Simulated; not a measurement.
# Ligand exchange: C4H9FO + GeH2(GeH3)F → C3H6F2O + GeH2(CH3)(GeH3)

Gas-phase species: C4H9FO `CCOCCF`, singlet; GeH2(GeH3)F, singlet; C3H6F2O `FCCOCF`, singlet; GeH2(CH3)(GeH3), singlet. The partners trade CH3 for F: C–CH3 and Ge–F bonds give way to C–F and Ge–CH3.

Shapes, held fixed at every level: PBE0-D4/def2-TZVP. Flexible molecules stand in one conformer, not always the lowest. Programs: an electronic-structure code. The zero-point and thermal change to 298 K, harmonic and unscaled (PBE0-D4/def2-TZVP), is -1.7 kJ/mol.

```tsv
level	kind	ΔH(298 K) (kJ/mol)	less CCSD(T)/def2-TZVPP
HF/def2-TZVPP	Hartree–Fock	+84.2	+14.2
PBE-D4/def2-TZVPP	GGA	+65.2	-4.8
B3LYP-D4/def2-TZVPP	global hybrid	+73.5	+3.5
PBE0-D4/def2-TZVPP	global hybrid	+67.1	-2.9
B2PLYP/def2-TZVPP	double hybrid	+75.9	+5.9
MP2/def2-TZVPP	perturbation theory	+73.3	+3.3
CCSD(T)/def2-TZVPP	coupled cluster or CI	+70.0	0.0
```

The highest level, CCSD(T)/def2-TZVPP, gives ΔH(298 K) = +70.0 kJ/mol; the levels span +65.2 to +84.2. The column of differences is taken from that level and isn't an error. No measured value is set beside it here. Relativity is left out for Ge. Outer-core shells of Ge are correlated, in sets that cover them unevenly.

Time and hardware: 24 timed runs behind this (inputs of 8 to 15 atoms) needed 1.4 s to 6.7 min of wall time each (median 4.2 s), on 4 to 8 threads of various Arm Neoverse and Intel Xeon processors (where recorded). Some hosts were shared, so the times are rough. The program was a development build.
